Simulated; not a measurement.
Lu IV, 68 electrons, occupied as [Kr] 4d10 4f14 5s2 5p5 5d1 (not the ground configuration).

All-electron calculation, Dirac Kohn-Sham, HCTH/407, spin-unpolarised, spherical densities, finite nucleus; open shells are shared between the two j in proportion to 2j + 1; Fermi nuclear charge, rms radius 5.37 fm. Program: a radial shooting solver on a logarithmic mesh with Libxc functionals.

Energy parts (hartree):
| part | energy |
|---|---|
| total | -14585.1226 |
| kinetic | 16249.7993 |
| electron-nucleus | -36189.1808 |
| Hartree | 5664.5420 |
| exchange-correlation | -310.2832 |

Orbitals (lengths in bohr, moments of r in powers of bohr; <r^-3> diverges for s and p1/2; r(90%) holds 90 % of the orbital's charge):
| orbital | occ. | eigenvalue (hartree) | <r^2> | <r^-3> | r(90%) | <r> | small-component weight |
|---|---|---|---|---|---|---|---|
| 1s1/2 | 2 | -2321.038 | 0.0005126 | - | 0.0351 | 0.01933 | 7.11e-02 |
| 2s1/2 | 2 | -396.1495 | 0.007863 | - | 0.127 | 0.08125 | 1.60e-02 |
| 2p1/2 | 2 | -378.3666 | 0.005640 | - | 0.112 | 0.06740 | 1.61e-02 |
| 2p3/2 | 4 | -337.3018 | 0.006847 | 14150 | 0.122 | 0.07500 | 1.46e-02 |
| 3s1/2 | 2 | -90.67277 | 0.05158 | - | 0.312 | 0.2121 | 5.22e-03 |
| 3p1/2 | 2 | -82.77269 | 0.04748 | - | 0.304 | 0.2019 | 5.17e-03 |
| 3p3/2 | 4 | -74.00441 | 0.05418 | 3148 | 0.323 | 0.2161 | 4.75e-03 |
| 3d3/2 | 4 | -60.55076 | 0.04227 | 541.2 | 0.295 | 0.1896 | 4.64e-03 |
| 3d5/2 | 6 | -58.63192 | 0.04412 | 466.8 | 0.301 | 0.1940 | 4.53e-03 |
| 4s1/2 | 2 | -18.95073 | 0.2581 | - | 0.687 | 0.4778 | 1.70e-03 |
| 4p1/2 | 2 | -15.72593 | 0.2678 | - | 0.706 | 0.4847 | 1.61e-03 |
| 4p3/2 | 4 | -13.72932 | 0.3048 | 716.5 | 0.753 | 0.5174 | 1.45e-03 |
| 4d3/2 | 4 | -8.41323 | 0.3390 | 106.4 | 0.812 | 0.5402 | 1.26e-03 |
| 4d5/2 | 6 | -8.04790 | 0.3535 | 89.96 | 0.830 | 0.5517 | 1.22e-03 |
| 5s1/2 | 2 | -3.34086 | 1.506 | - | 1.67 | 1.158 | 3.56e-04 |
| 5p1/2 | 1.66667 | -2.42897 | 1.861 | - | 1.87 | 1.282 | 2.88e-04 |
| 5p3/2 | 3.33333 | -2.15887 | 2.159 | 95.52 | 2.01 | 1.381 | 2.50e-04 |
| 4f5/2 | 6 | -1.51971 | 0.6296 | 14.62 | 1.19 | 0.6972 | 7.91e-04 |
| 4f7/2 | 8 | -1.46233 | 0.6552 | 13.92 | 1.21 | 0.7101 | 7.71e-04 |
| 5d3/2 | 0.4 | -1.00042 | 4.435 | 7.140 | 2.99 | 1.956 | 1.23e-04 |
| 5d5/2 | 0.6 | -0.97653 | 4.646 | 5.957 | 3.06 | 2.002 | 1.17e-04 |
| 6s1/2 | 0 | -0.94406 | 9.029 | - | 4.03 | 2.851 | 6.65e-05 |
| 6p1/2 | 0 | -0.74168 | 11.79 | - | 4.60 | 3.259 | 5.24e-05 |
| 6p3/2 | 0 | -0.70025 | 12.95 | 15.31 | 4.81 | 3.417 | 4.92e-05 |

The highest occupied level is 5d5/2 at -26.573 eV. Summed over all electrons, <r^2> = 33.54 bohr^2, which gives a Langevin (diamagnetic) susceptibility term of -26.6 x 10^-6 cm^3/mol.

The calculation behind this needed 0.15 s (wall time) on one thread (processor not recorded).
